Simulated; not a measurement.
Species: Cn. Configuration: [Rn] 5f14 6d10 7s2 (a chosen configuration; the ground configuration is not known).

All-electron calculation, scalar-relativistic Kohn-Sham, PBEsol, spin-unpolarised, spherical densities, finite nucleus; Fermi nuclear charge, rms radius 6.07 fm (estimated from 0.836 A^(1/3) + 0.57 fm). Program: a radial shooting solver on a logarithmic mesh with Libxc functionals.

Energy parts (hartree):
| part | energy |
|---|---|
| total | -46898.6863 |
| kinetic | 62046.3832 |
| electron-nucleus | -124991.8034 |
| Hartree | 16719.2077 |
| exchange-correlation | -672.4738 |

Orbitals (lengths in bohr, moments of r in powers of bohr; <r^-3> diverges for s and p1/2; r(90%) holds 90 % of the orbital's charge):
[
 {"orbital": "1s", "occ.": "2", "eigenvalue (hartree)": "-7059.067", "<r^2>": "0.0001407", "<r^-3>": "-", "r(90%)": "0.0187"},
 {"orbital": "2s", "occ.": "2", "eigenvalue (hartree)": "-1436.786", "<r^2>": "0.002045", "<r^-3>": "-", "r(90%)": "0.0653"},
 {"orbital": "2p", "occ.": "6", "eigenvalue (hartree)": "-1079.848", "<r^2>": "0.002131", "<r^-3>": "116100", "r(90%)": "0.0685"},
 {"orbital": "3s", "occ.": "2", "eigenvalue (hartree)": "-384.8008", "<r^2>": "0.01332", "<r^-3>": "-", "r(90%)": "0.159"},
 {"orbital": "3p", "occ.": "6", "eigenvalue (hartree)": "-289.5810", "<r^2>": "0.01601", "<r^-3>": "30550", "r(90%)": "0.176"},
 {"orbital": "3d", "occ.": "10", "eigenvalue (hartree)": "-231.6777", "<r^2>": "0.01369", "<r^-3>": "2681", "r(90%)": "0.167"},
 {"orbital": "4s", "occ.": "2", "eigenvalue (hartree)": "-109.6430", "<r^2>": "0.05951", "<r^-3>": "-", "r(90%)": "0.328"},
 {"orbital": "4p", "occ.": "6", "eigenvalue (hartree)": "-78.83412", "<r^2>": "0.07546", "<r^-3>": "8866", "r(90%)": "0.371"},
 {"orbital": "4d", "occ.": "10", "eigenvalue (hartree)": "-56.81106", "<r^2>": "0.08143", "<r^-3>": "733.7", "r(90%)": "0.392"},
 {"orbital": "4f", "occ.": "14", "eigenvalue (hartree)": "-36.35619", "<r^2>": "0.07362", "<r^-3>": "172.2", "r(90%)": "0.384"},
 {"orbital": "5s", "occ.": "2", "eigenvalue (hartree)": "-28.25273", "<r^2>": "0.2295", "<r^-3>": "-", "r(90%)": "0.637"},
 {"orbital": "5p", "occ.": "6", "eigenvalue (hartree)": "-17.99511", "<r^2>": "0.3087", "<r^-3>": "2534", "r(90%)": "0.742"},
 {"orbital": "5d", "occ.": "10", "eigenvalue (hartree)": "-9.98457", "<r^2>": "0.3969", "<r^-3>": "184.9", "r(90%)": "0.852"},
 {"orbital": "6s", "occ.": "2", "eigenvalue (hartree)": "-4.98859", "<r^2>": "0.9572", "<r^-3>": "-", "r(90%)": "1.30"},
 {"orbital": "5f", "occ.": "14", "eigenvalue (hartree)": "-2.66517", "<r^2>": "0.5856", "<r^-3>": "31.41", "r(90%)": "1.07"},
 {"orbital": "6p", "occ.": "6", "eigenvalue (hartree)": "-2.24940", "<r^2>": "1.524", "<r^-3>": "501.3", "r(90%)": "1.66"},
 {"orbital": "7s", "occ.": "2", "eigenvalue (hartree)": "-0.34244", "<r^2>": "6.839", "<r^-3>": "-", "r(90%)": "3.61"},
 {"orbital": "6d", "occ.": "10", "eigenvalue (hartree)": "-0.29858", "<r^2>": "3.605", "<r^-3>": "19.45", "r(90%)": "2.69"}
]

The highest occupied level is 6d at -8.125 eV. Summed over all electrons, <r^2> = 77.96 bohr^2, which gives a Langevin (diamagnetic) susceptibility term of -61.7 x 10^-6 cm^3/mol. The density falls to 0.001 e/bohr^3 at r = 4.28 bohr. The electron density at the nucleus is 4.048e+07 e/bohr^3 (large components only).

Time and hardware: the run behind this took 0.26 s of wall time on one thread of Arm Neoverse N1. The host was shared, so the time is rough.
